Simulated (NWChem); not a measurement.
```
        SMILES           formula       geometry optimised at
-  -----------  ----------------  --------------------------
A  C1O[SiH2]O1           CH4O2Si  B3LYP/6-31G* (spherical d)
B      CO[Si]O  CH4O2Si, singlet  B3LYP/6-31G* (spherical d)
C    C(=C=CN)C             C4H7N  B3LYP/6-31G* (spherical d)
D   O=CO[SiH3]           CH4O2Si  B3LYP/6-31G* (spherical d)
```

Q: Rank by dipole moment, lowest first, as NWChem gives it at PBE/def2-TZVP. Flexible species stand in one conformer each, which need not be the lowest.

A: A (0.35 D), C (1.09 D), D (1.51 D), B (2.11 D)
